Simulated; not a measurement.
The gradient vanishes at this geometry of [BH2]+.

```xyz
3

B      0.0000     0.0001    -0.0001
H     -1.1734    -0.0118     0.0346
H      1.1734     0.0116    -0.0345
```
Charge +1, spin multiplicity 1.

Task: A frequency calculation with frozen-core CCSD(T)/cc-pVTZ, restricted follows. What does it show?

Result: Minimum. Modes (cm⁻¹): 997, 997, 2680, 2971. No other multiplicity that converged ends lower.
